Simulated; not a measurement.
Valence configurations of Db2+ (all share [Rn]). Calculated with a radial shooting solver on a logarithmic mesh with Libxc functionals: scalar-relativistic Kohn-Sham, PBEsol, spin-polarised, spherical densities, point nucleus; open shells are filled with parallel spins first (spin-orbit coupling, left out, can overturn this in heavy ions). Energies are relative to 5f14 6d2 7s1; eigenvalues in eV for spin up.

valence,E (eV),moment (Bohr magnetons),e(5f),e(6d),e(7p),e(7s)
5f14 6d1 7s2,-0.479,1,-42.946,-20.203,-,-21.902
5f14 6d2 7s1,0.000,3,-41.049,-19.510,-,-21.635
5f14 6d3,2.226,3,-39.257,-18.394,-,-
5f14 6d1.5 7s1 7p0.5,3.260,3,-42.917,-20.759,-14.024,-22.626
5f14 6d2 7s0.5 7p0.5,4.219,3,-41.998,-20.202,-13.726,-22.183
5f14 6d1 7s1 7p1,6.738,3,-44.785,-21.972,-14.797,-23.572
5f13 6d3 7s1,23.070,5,-47.050,-21.204,-,-22.557
5f13 6d2 7s2,23.945,3,-49.094,-22.067,-,-22.939
5f13 6d2 7s1 7p1,31.133,5,-50.887,-23.789,-15.219,-24.541
5f12 6d4 7s1,49.678,7,-53.080,-22.806,-,-23.352

NIST lists [Rn] 5f14 6d2 7s1 as the ground configuration; this level of theory puts 5f14 6d1 7s2 lower, by 0.479 eV. The energies are those of spherical high-spin densities, not of single terms.

Cost: 10 timed runs behind this took 0.53 to 0.57 s of wall time each (median 0.54 s), on one thread (processor not recorded).
